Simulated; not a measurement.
Species: Bh+. Configuration: [Rn] 5f14 6d3 7s2 7p1 (not the ground configuration). Calculated with a radial shooting solver on a logarithmic mesh with Libxc functionals: scalar-relativistic Kohn-Sham, PBE, spin-polarised, spherical densities, finite nucleus; open shells are filled with parallel spins first (spin-orbit coupling, left out, can overturn this in heavy ions); Fermi nuclear charge, rms radius 5.97 fm (estimated from 0.836 A^(1/3) + 0.57 fm).

Local quantities along the radius. ELF = 1/(1 + alpha^2) is the electron localisation function; alpha = (tau - tau_W)/tau_unif compares the Pauli kinetic energy density with that of the uniform gas (summed over spins). tau is taken from the large components.

r (bohr)	ELF	alpha
0.001053	1.000	0.01934
0.00145	0.999	0.02536
0.001997	0.999	0.03530
0.002772	0.997	0.05371
0.003817	0.992	0.08956
0.005257	0.972	0.1689
0.007297	0.880	0.3691
0.01005	0.596	0.8234
0.01384	0.346	1.376
0.01921	0.438	1.133
0.02646	0.697	0.6594
0.03643	0.729	0.6101
0.05058	0.438	1.132
0.06965	0.414	1.189
0.09592	0.689	0.6714
0.1332	0.483	1.035
0.1834	0.416	1.185
0.2525	0.707	0.6431
0.3505	0.382	1.272
0.4827	0.489	1.022
0.6648	0.614	0.7929
0.9155	0.470	1.062
1.271	0.502	0.9952
1.75	0.374	1.293
2.41	0.379	1.280
3.346	0.484	1.033
4.608	0.288	1.572
6.345	0.065	3.790
8.809	0.003	19.57

On this mesh the ELF has minima near r = 0.014, 0.059, 0.16, 0.41, 2.1 bohr, which separate the shells, and maxima near 0.031 (0.75), 0.096 (0.69), 0.25 (0.71), 0.57 (0.64), 1.3 (0.50), 3.3 (0.48).

Self-consistent cycle (total energy in hartree, residual of the potential): 1: -41470.03552, 2e+01; 2: -41481.16112, 1e+01; 3: -41480.38524, 2e+00; 4: -41479.29350, 2e-01; 5: -41479.31286, 2e-01; 6: -41479.31247, 9e-03; 7: -41479.31424, 1e-03; 8: -41479.31423, 9e-04; 9: -41479.31425, 2e-05; 10: -41479.31425, 1e-05; 11: -41479.31425, 2e-06; 12: -41479.31425, 3e-07; 13: -41479.31425, 2e-08.

Cost: the run behind this needed 0.47 s (wall time) on one thread of Arm Neoverse N1. The host was shared, so the time is rough.
